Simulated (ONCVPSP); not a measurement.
# Pseudopotential generation for Ac: ONCV, LDA (Perdew-Zunger), fully relativistic.

```
Element                 : Ac
Generator               : ONCVPSP 4.0.1
Type                    : optimised norm-conserving Vanderbilt (ONCV)
Functional              : LDA (Perdew-Zunger)
Relativity              : fully relativistic
Frozen core             : [Xe] 4f14 5d10
Valence charge          : 11
Reference configuration : 6s2 6p6 6d1 7s2
Partial waves           : 6s+7s: rc 2.45 bohr, ncon 3, nbas 7, qcut 4.3 1/bohr, 2 projectors; 6p: rc 3.20 bohr, ncon 4, nbas 8, qcut 4 1/bohr, 1 projector; 6d: rc 4.00 bohr, ncon 4, nbas 8, qcut 4.4 1/bohr, 2 projectors, debl 0.9 Ha; f scattering state at 0.42 Ha: rc 3.65 bohr, ncon 4, nbas 9, qcut 2.9 1/bohr, 2 projectors, debl 1.6 Ha
Local potential         : polynomial inside 2.35 bohr (lpopt 4, dvloc0 3 Ha)
Core correction         : Teter function, fcfact 5.75, rcfact 1.2
```

Open shells are filled in proportion to 2j + 1.

All-electron outer shells of the reference configuration (LDA (Perdew-Zunger), scalar-relativistic, ld1.x):

```json
{"shell": "6s", "level (eV)": "-40.82", "outermost node (bohr)": "0.83", "outermost maximum (bohr)": "1.45"}
{"shell": "6p", "level (eV)": "-20.25", "outermost node (bohr)": "0.95", "outermost maximum (bohr)": "1.75"}
{"shell": "7s", "level (eV)": "-4.09", "outermost node (bohr)": "1.90", "outermost maximum (bohr)": "3.71"}
{"shell": "6d", "level (eV)": "-2.38", "outermost node (bohr)": "1.17", "outermost maximum (bohr)": "2.65"}
```

Calculated quality:

```json
{
  "Cutoffs needed": "6.8 Ha and 8.5 Ha (the cutoffs (Ha) at which the residual kinetic energy of the hardest occupied pseudo-wave falls to 1 and 0.1 mHa per electron) The cutoffs count occupied waves only; projector 2 of the f channel, the hardest unoccupied one, needs 36 Ha at the loose tolerance.",
  "Ghost test": "ghosts flagged at negative energy: f5/2 at -796.4 eV; GHOST(+) flagged for f5/2 at 204.3 eV, f7/2 at 314.7 eV, f5/2 at 325.4 eV, f5/2 at 489.1 eV; a true bound ghost makes a file unfit for plane-wave use",
  "Configuration tests": "1 of 4 tests not solved or not reliable",
  "rms error of d²Exc/dni dnj": "6.62 mHa without and 3.11 mHa with the model core"
}
```

Generation and tests took about 8.8 s on one core of a shared server CPU.
